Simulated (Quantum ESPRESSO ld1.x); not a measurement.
Input file for ld1.x (Quantum ESPRESSO 7.5):

```
 &input
    atom='Fr',
    iswitch=1,
    rel=1,
    lsd=1,
    dft='SLA-VWN',
    config='[Xe] 4f14 5d10 6p4 5f2',
    verbosity='high',
    prefix='ld1',
    max_out_wfc=37,
    file_charge='ld1.rho',
 /
```

It prints:

```
     Program LD1 v.7.5 starts

     --------------------------- All-electron run ----------------------------

     scalar relativistic calculation

     atomic number is 87.00
     dft =SLA-VWN   lsd =1 sic =0 latt =0  beta=0.20 tr2=1.0E-14
     Exchange-correlation= SLA-VWN
                           (   1   2   0   0   0   0   0)
     mesh =2135 r(mesh) = 100.09221 a.u. xmin = -8.00 dx = 0.00800
     1 Ry =  13.60569312 eV, c = 137.03599908

     n l     nl                  e(Ry)          e(Ha)          e(eV)
     1 0     1S 1( 1.00)   -7450.949782081   -3725.474891041-101375.3362098
     2 0     2S 1( 1.00)   -1365.027745434    -682.513872717 -18572.1486087
     2 1     2P 1( 3.00)   -1154.164982242    -577.082491121 -15703.2145617
     3 0     3S 1( 1.00)    -338.390632776    -169.195316388  -4604.0391052
     3 1     3P 1( 3.00)    -278.997770851    -139.498885426  -3795.9580522
     4 0     4S 1( 1.00)     -83.526144201     -41.763072100  -1136.4310857
     4 1     4P 1( 3.00)     -64.090375619     -32.045187810   -871.9939828
     3 2     3D 1( 5.00)    -223.059515703    -111.529757852  -3034.8793188
     5 0     5S 1( 1.00)     -18.551994989      -9.275997495   -252.4127506
     5 1     5P 1( 3.00)     -12.789444509      -6.394722255   -174.0092572
     4 2     4D 1( 5.00)     -43.070460544     -21.535230272   -586.0034688
     4 3     4F 1( 7.00)     -20.234167750     -10.117083875   -275.2998770
     5 2     5D 1( 5.00)      -6.472240236      -3.236120118    -88.0593145
     6 1     6P 1( 3.00)      -2.908395902      -1.454197951    -39.5707421
     5 3     5F 1( 2.00)      -1.399651909      -0.699825954    -19.0432343
     1 0     1S 2( 1.00)   -7450.944918949   -3725.472459475-101375.2700436
     2 0     2S 2( 1.00)   -1365.025238742    -682.512619371 -18572.1145035
     2 1     2P 2( 3.00)   -1154.161405994    -577.080702997 -15703.1659044
     3 0     3S 2( 1.00)    -338.382220769    -169.191110385  -4603.9246541
     3 1     3P 2( 3.00)    -278.988985720    -139.494492860  -3795.8385244
     4 0     4S 2( 1.00)     -83.517091974     -41.758545987  -1136.3079239
     4 1     4P 2( 3.00)     -64.081370929     -32.040685464   -871.8714678
     3 2     3D 2( 5.00)    -223.052181977    -111.526090989  -3034.7795384
     5 0     5S 2( 1.00)     -18.518193792      -9.259096896   -251.9528619
     5 1     5P 2( 3.00)     -12.744217819      -6.372108910   -173.3939167
     4 2     4D 2( 5.00)     -43.060798600     -21.530399300   -585.8720114
     4 3     4F 2( 7.00)     -20.222373012     -10.111186506   -275.1394014
     5 2     5D 2( 5.00)      -6.397961681      -3.198980840    -87.0487032
     6 1     6P 2( 1.00)      -2.726388286      -1.363194143    -37.0944024
     5 3     5F 2( 0.00)      -1.249340853      -0.624670426    -16.9981482

     final scf error:  9.7E-15 reached in  28 iterations

     Etot =  -48482.485441 Ry,  -24241.242720 Ha, -659637.818746 eV
     Total magnetization:    4.00 Bohr mag.

     Ekin =   55850.317161 Ry,   27925.158580 Ha,  759882.276113 eV
     Encl = -121662.206831 Ry,  -60831.103416 Ha,-1655298.650810 eV
     Eh   =   18158.445927 Ry,    9079.222964 Ha,  247058.242877 eV
     Exc  =    -829.041698 Ry,    -414.520849 Ha,  -11279.686926 eV

     normalization and overlap integrals

     s(1S/1S) =  1.000000  <r> =   0.0148  <r2> =    0.0003  r(max) =   0.0090
     s(1S/2S) = -0.047135
     s(1S/3S) = -0.020654
     s(1S/4S) = -0.010397
     s(1S/5S) = -0.005039
     s(2S/2S) =  1.000000  <r> =   0.0622  <r2> =    0.0046  r(max) =   0.0526
     s(2S/3S) = -0.013475
     s(2S/4S) = -0.006454
     s(2S/5S) = -0.003093
     s(2P/2P) =  1.000000  <r> =   0.0572  <r2> =    0.0040  r(max) =   0.0444
     s(2P/3P) = -0.010314
     s(2P/4P) = -0.004697
     s(2P/5P) = -0.002130
     s(2P/6P) = -0.000847
     s(3S/3S) =  1.000000  <r> =   0.1605  <r2> =    0.0295  r(max) =   0.1487
     s(3S/4S) = -0.004763
     s(3S/5S) = -0.002197
     s(3P/3P) =  1.000000  <r> =   0.1636  <r2> =    0.0311  r(max) =   0.1499
     s(3P/4P) = -0.003947
     s(3P/5P) = -0.001723
     s(3P/6P) = -0.000681
     s(4S/4S) =  1.000000  <r> =   0.3503  <r2> =    0.1384  r(max) =   0.3309
     s(4S/5S) = -0.001584
     s(4P/4P) =  1.000000  <r> =   0.3753  <r2> =    0.1600  r(max) =   0.3528
     s(4P/5P) = -0.001267
     s(4P/6P) = -0.000490
     s(3D/3D) =  1.000000  <r> =   0.1484  <r2> =    0.0258  r(max) =   0.1217
     s(3D/4D) = -0.002900
     s(3D/5D) = -0.001081
     s(5S/5S) =  1.000000  <r> =   0.7489  <r2> =    0.6273  r(max) =   0.7019
     s(5P/5P) =  1.000000  <r> =   0.8471  <r2> =    0.8064  r(max) =   0.7789
     s(5P/6P) = -0.000302
     s(4D/4D) =  1.000000  <r> =   0.3915  <r2> =    0.1766  r(max) =   0.3556
     s(4D/5D) = -0.000882
     s(4F/4F) =  1.000000  <r> =   0.3971  <r2> =    0.1863  r(max) =   0.3129
     s(4F/5F) = -0.000320
     s(5D/5D) =  1.000000  <r> =   1.0314  <r2> =    1.2130  r(max) =   0.9067
     s(6P/6P) =  1.000000  <r> =   2.0441  <r2> =    4.6642  r(max) =   1.8480
     s(5F/5F) =  1.000000  <r> =   2.0202  <r2> =    4.9220  r(max) =   1.5130
     s(1S/1S) =  1.000000  <r> =   0.0148  <r2> =    0.0003  r(max) =   0.0090
     s(1S/2S) = -0.047135
     s(1S/3S) = -0.020655
     s(1S/4S) = -0.010397
     s(1S/5S) = -0.005044
     s(2S/2S) =  1.000000  <r> =   0.0622  <r2> =    0.0046  r(max) =   0.0526
     s(2S/3S) = -0.013475
     s(2S/4S) = -0.006453
     s(2S/5S) = -0.003096
     s(2P/2P) =  1.000000  <r> =   0.0572  <r2> =    0.0040  r(max) =   0.0444
     s(2P/3P) = -0.010314
     s(2P/4P) = -0.004697
     s(2P/5P) = -0.002134
     s(2P/6P) = -0.000843
     s(3S/3S) =  1.000000  <r> =   0.1605  <r2> =    0.0295  r(max) =   0.1487
     s(3S/4S) = -0.004763
     s(3S/5S) = -0.002199
     s(3P/3P) =  1.000000  <r> =   0.1636  <r2> =    0.0310  r(max) =   0.1499
     s(3P/4P) = -0.003947
     s(3P/5P) = -0.001727
     s(3P/6P) = -0.000677
     s(4S/4S) =  1.000000  <r> =   0.3503  <r2> =    0.1384  r(max) =   0.3309
     s(4S/5S) = -0.001586
     s(4P/4P) =  1.000000  <r> =   0.3753  <r2> =    0.1600  r(max) =   0.3528
     s(4P/5P) = -0.001270
     s(4P/6P) = -0.000488
     s(3D/3D) =  1.000000  <r> =   0.1484  <r2> =    0.0258  r(max) =   0.1217
     s(3D/4D) = -0.002900
     s(3D/5D) = -0.001089
     s(5S/5S) =  1.000000  <r> =   0.7482  <r2> =    0.6261  r(max) =   0.7019
     s(5P/5P) =  1.000000  <r> =   0.8454  <r2> =    0.8028  r(max) =   0.7789
     s(5P/6P) = -0.000301
     s(4D/4D) =  1.000000  <r> =   0.3915  <r2> =    0.1766  r(max) =   0.3556
     s(4D/5D) = -0.000888
     s(4F/4F) =  1.000000  <r> =   0.3970  <r2> =    0.1862  r(max) =   0.3129
     s(4F/5F) = -0.000322
     s(5D/5D) =  1.000000  <r> =   1.0248  <r2> =    1.1963  r(max) =   0.9067
     s(6P/6P) =  1.000000  <r> =   2.0597  <r2> =    4.7494  r(max) =   1.8480
     s(5F/5F) =  1.000000  <r> =   2.0672  <r2> =    5.2400  r(max) =   1.4653

     ------------------------ End of All-electron run ------------------------
```

Run on one thread of a shared host, so times are rough (Intel(R) Xeon(R) Processor @ 2.60GHz): 0.82 s of CPU time, 1.7 s wall, 28 iterations on 2135 mesh points.
